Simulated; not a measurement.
Relaxing a trial structure of C2H9AlOSi

The starting geometry of this gas-phase singlet was optimised with GFN2-xTB.

```xyz
14

C     2.5517    0.3799   -3.3813
C     1.6471    0.6008    0.0420
Al    2.0634   -0.4360   -1.6322
O     0.5053    0.1747   -0.8928
Si    1.2901   -0.0380    1.7861
H     2.9271    1.4055   -3.2936
H     1.7255    0.4177   -4.0995
H     3.3446   -0.2049   -3.8579
H     2.1446   -1.9503   -1.3613
H     1.6559    1.6981    0.0285
H    -0.3691    0.3952   -0.5572
H     2.2553    0.5585    2.7073
H    -0.0780    0.3751    2.1670
H     1.3289   -1.5001    1.8091
```

Task: Predict what it relaxes into with B3LYP/def2-SVP.

Result: It keeps its bonds.

The energy falls by 0.25 eV over 21 steps:

```json
{"step": "1", "E − E(last) (eV)": "0.247"}
{"step": "3", "E − E(last) (eV)": "0.070"}
{"step": "5", "E − E(last) (eV)": "0.043"}
{"step": "8", "E − E(last) (eV)": "0.017"}
{"step": "10", "E − E(last) (eV)": "0.005"}
{"step": "12", "E − E(last) (eV)": "0.003"}
{"step": "14", "E − E(last) (eV)": "0.001"}
{"step": "17", "E − E(last) (eV)": "0.000"}
{"step": "19", "E − E(last) (eV)": "0.000"}
{"step": "21", "E − E(last) (eV)": "0.000"}
```

Final geometry (Å):

```xyz
14

C     2.6206    0.3830   -3.2813
C     1.5097    0.6593   -0.0396
Al    1.9352   -0.4345   -1.6368
O     0.3023    0.4536   -0.9597
Si    1.3403   -0.0150    1.7017
H     2.4220    1.4669   -3.3253
H     2.1831   -0.0770   -4.1842
H     3.7147    0.2490   -3.3576
H     1.7939   -2.0043   -1.4373
H     1.7251    1.7377   -0.0567
H    -0.4646    0.0592   -0.5189
H     2.6013    0.3057    2.4306
H     0.1837    0.5851    2.4452
H     1.1253   -1.4924    1.6841
```

No frequencies were run, so the end isn't proven a minimum. Run with an electronic-structure code, 120 s on 2 threads of AMD EPYC 7R43 64-Core Processor (Zen 3), with other jobs on the host.
